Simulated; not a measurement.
The thorium ion Th45+, 45 electrons, occupied as [Kr] 4d9 (the NIST ground configuration).

Method: Dirac Kohn-Sham, PBE, spin-unpolarised, spherical densities, point nucleus; open shells are shared between the two j in proportion to 2j + 1; computed with a radial shooting solver on a logarithmic mesh with Libxc functionals.

Energy parts (eV):
| part | energy |
|---|---|
| total | -686408.70 |
| kinetic | 839945.92 |
| electron-nucleus | -1670507.05 |
| Hartree | 154354.01 |
| exchange-correlation | -10201.59 |

Orbitals (lengths in bohr, moments of r in powers of bohr; r(max) is where P^2 peaks; r(90%) holds 90 % of the orbital's charge):
orbital  occ.  eigenvalue (eV)    r(max)  r(90%)      <r^2>  small-component weight
1s1/2       2        -111872.9  0.008434  0.0260  0.0002780                1.21e-01
2s1/2       2        -22398.03   0.05016  0.0923   0.004113                2.84e-02
2p1/2       2        -21651.60   0.03601  0.0801   0.002849                2.85e-02
2p3/2       4        -18217.07   0.04469  0.0933   0.004017                2.43e-02
3s1/2       2        -7124.275    0.1411   0.223    0.02623                9.87e-03
3p1/2       2        -6791.759    0.1308   0.214    0.02361                9.80e-03
3p3/2       4        -5991.619    0.1478   0.238    0.02947                8.61e-03
3d3/2       4        -5470.230    0.1139   0.213    0.02214                8.45e-03
3d5/2       6        -5305.840    0.1184   0.220    0.02369                8.15e-03
4s1/2       2        -3101.539    0.3040   0.441     0.1088                4.10e-03
4p1/2       2        -2953.607    0.2989   0.441     0.1069                4.02e-03
4p3/2       4        -2705.793    0.3273   0.478     0.1264                3.62e-03
4d3/2     3.6        -2475.735    0.3110   0.471     0.1192                3.45e-03
4d5/2     5.4        -2425.625    0.3187   0.481     0.1246                3.36e-03
5s1/2       0        -1713.684    0.5581   0.759     0.3337                2.06e-03
5p1/2       0        -1643.840    0.5612   0.767     0.3386                2.02e-03
5p3/2       0        -1543.009    0.6017   0.815     0.3843                1.87e-03

The highest occupied level is 4d5/2 at -2425.6 eV. The density falls to 0.001 e/bohr^3 at r = 0.93 bohr. For comparison, the ionisation energy in NIST's Atomic Spectra Database is 2455 eV (theoretical). In exact Kohn-Sham theory the highest level is minus the ionisation energy, but local and semilocal functionals leave it too shallow, through self-interaction and a potential that decays too fast; potentials with the right tail come closer.

Beside tabulated values, note that spin-unpolarised runs miss the spin-polarisation part of the exchange energy of open shells.

Cost: the calculation behind this took 0.11 s on one thread (processor not recorded).
